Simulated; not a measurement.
Program: an electronic-structure code.

Input file:

```yaml
crystal:
  lattice:
    - [5.96, 0.0, 0.0]
    - [-4.47, 7.742267, 0.0]
    - [0.0, 0.0, 5.62028]
  atoms:
    - { symbol: Cd, position: [0.0134674, -0.01285184, 0.00406995] }
    - { symbol: Cd, position: [0.17390411, 0.2074567, 0.45826138] }
    - { symbol: Cd, position: [-0.00431568, 0.31746639, -0.00915796] }
    - { symbol: Cd, position: [0.17454986, 0.55604325, 0.48427372] }
    - { symbol: Cd, position: [0.0172583, 0.66113413, 0.01766997] }
    - { symbol: Cd, position: [0.17373772, 0.88156742, 0.53506345] }
    - { symbol: Cd, position: [0.51614905, -0.0110316, -0.03414475] }
    - { symbol: Cd, position: [0.67216859, 0.20889789, 0.46635368] }
    - { symbol: Cd, position: [0.51700566, 0.31602495, -0.00304652] }
    - { symbol: Cd, position: [0.69574799, 0.55367192, 0.48498874] }
    - { symbol: Cd, position: [0.51686364, 0.6634163, 0.02393889] }
    - { symbol: Cd, position: [0.67763816, 0.88412403, 0.49787827] }
    - { symbol: C, position: [0.34672542, 0.43569265, 0.73905366] }
basis:
  ecutwfc: 420.0
kpoints:
  mp_grid: { grid: [3, 2, 3] }
hamiltonian:
  xc: pbe
scf:
  occupations: { method: gaussian, width: 0.1 }
  lower_state_search: "off"
  max_iter: 69
neb:
  images: 5
  f_tol: 0.05
  initial_path: linear
  max_iterations: 8
  spring: 2.0
  final_atoms:
    - { symbol: Cd, position: [0.01392826, -0.01251762, -0.00249069] }
    - { symbol: Cd, position: [0.17411283, 0.20761035, 0.54155701] }
    - { symbol: Cd, position: [-0.00344837, 0.31800482, 0.00979221] }
    - { symbol: Cd, position: [0.17509453, 0.55606258, 0.51385627] }
    - { symbol: Cd, position: [0.01720133, 0.66077643, -0.01664359] }
    - { symbol: Cd, position: [0.17464507, 0.88181228, 0.4676097] }
    - { symbol: Cd, position: [0.51672622, -0.01067051, 0.03552411] }
    - { symbol: Cd, position: [0.67300865, 0.20927559, 0.5340665] }
    - { symbol: Cd, position: [0.5174098, 0.31584016, 0.00192201] }
    - { symbol: Cd, position: [0.69645505, 0.5538631, 0.51627845] }
    - { symbol: Cd, position: [0.51755108, 0.66386171, -0.02412735] }
    - { symbol: Cd, position: [0.6778104, 0.88381705, 0.50338119] }
    - { symbol: C, position: [0.34927936, 0.43600444, 0.2606249] }
  order_check: true
  n_images: 5
```

Command:

```bash
$ dft run input.yaml --threads 4 --pin off --max-ram 10240MiB --backend cpu --events-out ev --progress --plain --runs-dir out
```

What happens when this is run?

The input was rejected before any iteration.

```
Error: YAML parse error: error: line 51 column 3: unknown field `n_images`, expected one of images, spring, climbing, order_check, relax_end_points, f_tol, exx_force_gate, max_iterations, max_displacement, density_extrapolation, optimiser, initial_path, freeze_fraction, magnetization_jump, magnetization_bend, levels_near_fermi, parallel_images, constraints, final_atoms
  --> <input>:51:3
   |
49 |     - { symbol: C, position: [0.34927936, 0.43600444, 0.2606249] }
50 |   order_check: true
51 |   n_images: 5
   |   ^ unknown field `n_images`, expected one of images, spring, climbing, order_check, relax_end_points, f_tol, exx_force_gate, max_iterations, max_displacement, density_extrapolation, optimiser, initial_path, freeze_fraction, magnetization_jump, magnetization_bend, levels_near_fermi, parallel_images, constraints, final_atoms
52 | checkpoint: { write: ck, compress: false, write_wavefunctions: fals…
```

Timing: the PBE path search behind this (13 atoms in its input) lasted 0.02 s of wall time on 4 threads of AMD EPYC 9R45 (Zen 5). The host was shared with other jobs. The program was a development build.
